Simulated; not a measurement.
Program: an electronic-structure code.

The input (input.yaml):

```yaml
crystal:
  periodic: [false, false, false]
  atoms:
    - { symbol: B, position_ang: [-0.5203, -0.6708, 0.2435] }
    - { symbol: F, position_ang: [-0.9571, 0.9563, 0.2341] }
    - { symbol: O, position_ang: [-0.6371, -1.0867, -1.04] }
    - { symbol: O, position_ang: [-1.1178, -1.2862, 1.282] }
    - { symbol: H, position_ang: [1.3143, 0.6507, -0.2832] }
    - { symbol: O, position_ang: [1.1727, -0.335, 0.5167] }
    - { symbol: H, position_ang: [-0.1285, 1.4962, -0.4547] }
    - { symbol: O, position_ang: [1.007, 1.6575, -1.0023] }
    - { symbol: H, position_ang: [-1.2393, -1.8176, -1.154] }
    - { symbol: H, position_ang: [-1.0785, -0.863, 2.1361] }
    - { symbol: H, position_ang: [1.2811, 0.0093, 1.404] }
    - { symbol: H, position_ang: [0.9035, 1.2892, -1.8823] }
magnetization:
  spin_polarized: true
basis:
  gaussian: { orbitals: "6-31G" }
hamiltonian:
  xc: lda
md:
  timestep: 0.5
  n_steps: 25
  ensemble: npt_langevin
  temperature: 600.0
  initial_velocities: maxwell_boltzmann
  seed: 349814
  pressure: 1.0
```

Command:

```bash
$ dft run input.yaml --threads 1 --pin off --max-ram 2048MiB --backend cpu --events-out ev --progress --plain --runs-dir out
```

Question: Does this input run?

Answer: The input was rejected before any iteration.

```
Error: invalid value for `basis.gaussian`: such a run doesn't read md.pressure; remove what it names
```

Run time: the LDA/6-31G dynamics run behind this (12 atoms in its input) lasted 0.03 s of wall time on one thread of Intel Xeon Platinum 8488C (Sapphire Rapids). The host was shared, and the program was a development build.
